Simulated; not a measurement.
The numbers below are computed, except where a source is named.
Question: These are the eigenvalues of the occupied orbitals of an atom or ion with whole-number occupations (hartree). Level of theory: Dirac Kohn-Sham, LDA (Slater exchange, Perdew-Zunger correlation), spin-unpolarised, spherical densities, finite nucleus; Fermi nuclear charge, rms radius of each element as measured or else 0.836 A^(1/3) + 0.57 fm (a radial shooting solver on a logarithmic mesh with Libxc functionals).

| orbital | eigenvalue |
|---|---|
| 1s1/2 | -5489.494 |
| 2s1/2 | -1068.366 |
| 2p1/2 | -1036.126 |
| 2p3/2 | -798.0183 |
| 3s1/2 | -278.4942 |
| 3p1/2 | -263.2501 |
| 3p3/2 | -206.9324 |
| 3d3/2 | -182.8529 |
| 3d5/2 | -172.1970 |
| 4s1/2 | -75.26008 |
| 4p1/2 | -68.07919 |
| 4p3/2 | -52.64668 |
| 4d3/2 | -41.29738 |
| 4d5/2 | -38.58990 |
| 4f5/2 | -23.61782 |
| 4f7/2 | -22.85658 |
| 5s1/2 | -17.80668 |
| 5p1/2 | -14.78574 |
| 5p3/2 | -10.69571 |
| 5d3/2 | -6.27535 |
| 5d5/2 | -5.67590 |
| 6s1/2 | -2.89586 |
| 6p1/2 | -1.99135 |
| 6p3/2 | -1.37822 |
| 5f5/2 | -0.81975 |
| 5f7/2 | -0.73339 |

Which element is it, and in what charge state? The configuration may be excited. Open shells, if any, are shared by 2j + 1.

Answer: Z = 102, nobelium, charge +2: No2+ in [Rn] 5f14. The list shows which subshells hold electrons but not how many an open one holds; the 1s level, -5489.5 hartree, gives Z - s = 104.8 by -(Z - s)^2/2, which with screening and relativity narrows Z to a few neighbours, and the depths of the outer levels then fix element, charge and occupations together.

The calculation behind this took 0.28 s (wall time) on one thread (processor not recorded).
